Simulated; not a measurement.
V(OPh)Cl3 (C6H5Cl3OV). The state is a doublet with charge 0. Geometry PBE-D4/def2-SVP, basis def2-TZVP.

```xyz
16

V    -0.561   -0.734   -2.921
O    -0.742    0.253   -1.481
C    -0.284    0.281   -0.204
C    -0.705    1.351    0.616
C    -0.256    1.417    1.939
C     0.606    0.429    2.447
C     1.021   -0.631    1.623
C     0.582   -0.715    0.296
H    -1.379    2.108    0.192
H    -0.581    2.249    2.581
H     0.956    0.486    3.488
H     1.695   -1.406    2.017
H     0.899   -1.539   -0.358
Cl   -1.137   -2.728   -2.301
Cl    1.570   -0.754   -3.298
Cl   -1.683   -0.065   -4.636
```

```
run  HOMO (eV)  LUMO (eV)
  A      -5.87      -5.08
  B      -6.08      -5.16
  C      -7.37      -4.38
  D      -5.20      -4.84
```

HOMO and LUMO are taken over both spins.

The runs used B97M-V, PBE, PBE0, r2SCAN. Estimate which is which.

A r2SCAN (0 % exact exchange); B B97M-V (0 % exact exchange); C PBE0 (25 % exact exchange); D PBE (0 % exact exchange). Exact exchange lowers occupied and raises empty levels; among semilocal functionals meta-GGAs tend to open the gap a little, and such runs are hard to tell apart. The gap grows from 0.37 eV (PBE) to 2.99 eV (PBE0).

Cost: 4 timed runs behind this (inputs of 16 atoms) took 21 to 76 s of wall time each, on 6 threads of Intel Xeon at 2.7 GHz. Of these: PBE-D4/def2-TZVP single point, 21 s; B97M-V/def2-TZVP single point, 56 s. The times give a sense of scale, and aren't a controlled comparison. The hosts were shared, so the times are rough. The program was a development build.
